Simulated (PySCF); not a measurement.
BF2H4NO, neutral, multiplicity 1. Atoms are numbered in the order given.

```xyz
9

B      0.0213    -0.1948     0.0000
F      0.7624    -0.4388    -1.1451
F      0.7624    -0.4388     1.1451
O     -1.3113    -0.6542     0.0000
H     -1.3421    -1.6175     0.0000
N     -0.1850     1.4689     0.0000
H     -0.7114     1.7489     0.8303
H      0.7199     1.9439     0.0000
H     -0.7114     1.7489    -0.8303
```
Charge 0, spin multiplicity 1.

Geometry: B3LYP-D3(BJ)/def2-SVP. One conformer was computed; it need not be the lowest.

The numbers are results of M06-2X/def2-TZVP run with PySCF, not measurements.

ESP charges are fitted to the potential on shells at 1.4 to 2.0 van der Waals radii. Atomic charges (e):

```tsv
atom	IAO	Löwdin	Mulliken	meta-Löwdin	ESP fit
B1	0.76	-1.41	0.51	0.66	1.03
F2	-0.44	0.20	-0.34	-0.41	-0.46
F3	-0.44	0.20	-0.34	-0.41	-0.46
O4	-0.68	0.08	-0.55	-0.64	-0.82
H5	0.37	0.20	0.33	0.35	0.41
N6	-0.49	0.11	-0.51	-0.37	-0.88
H7	0.31	0.20	0.30	0.27	0.39
H8	0.30	0.20	0.30	0.27	0.38
H9	0.31	0.20	0.30	0.27	0.39
```

Computed Mayer and Wiberg (Löwdin basis) orders of the bonds:
```tsv
bond	Mayer	Wiberg
B1–F2	1.03	1.89
B1–F3	1.03	1.89
B1–O4	1.18	1.84
O4–H5	0.88	0.97
B1–N6	0.63	0.99
N6–H7	0.90	0.91
N6–H8	0.90	0.91
N6–H9	0.90	0.91
```
